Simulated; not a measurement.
`NC([SiH3])[SiH3]` + `O=CO` → `O=CO[SiH3]` + `NC[SiH3]`  (ligand exchange at the Si–C bond)

Gas-phase electronic energies from the program, PBE0-D4/def2-TZVP geometries. CBS: MP2 limit from def2 TZ/QZ plus the TZ coupled-cluster correction, frozen cores. This one scheme is used for every species. DFT in def2-TZVPP. One conformer a species, not always the lowest.

Is it downhill or uphill in electronic energy at CCSD(T)/CBS, and by how much? (Estimate.)

Computed: Downhill: ΔE = -86.8 kJ/mol.

What do these levels give: r2SCAN-D4, ωB97X-V, PBE, BLYP, HF/def2-TZVPP, CCSD/def2-TZVPP? (Estimate.)

Computed: r2SCAN-D4 -81.9, ωB97X-V -85.8, PBE -73.2, BLYP -88.6, HF/def2-TZVPP -110.5, CCSD/def2-TZVPP -90.0 kJ/mol.

What do rigid-rotor, harmonic-oscillator terms from PBE0-D4/def2-TZVP frequencies (298.15 K, 1 bar) make of the CCSD(T)/CBS value? (Estimate.)

The program gave: ΔZPE = +1.7 kJ/mol, ΔH = -85.9 kJ/mol, ΔS = -1 J/(mol·K), ΔG = -85.5 kJ/mol.

Largest T1 diagnostic among the species: 0.016.

At CCSD(T), def2-SVP lies +7.6 kJ/mol from the extrapolated value and def2-TZVPP +0.4 kJ/mol. Leaving LDA and LC-ωPBE aside and taking each functional with its dispersion term where it has one, the values, not all of them listed here, spread over 25.1 kJ/mol, from BHLYP-D4 to revPBE-D4. LDA lies +4.3 kJ/mol from PBE without D4.

Wall times of runs on species here (5 to 13 atoms): revPBE-D4/def2-TZVPP single point (4 runs), 1.1 to 1.6 s each; PBE0-D4/def2-TZVP vibrational analysis (4 runs), 51 to 82 s each. They ran on 2 to 4 threads of various AMD EPYC, Arm Neoverse and Intel Xeon processors. The hosts were shared, and the program was a development build.
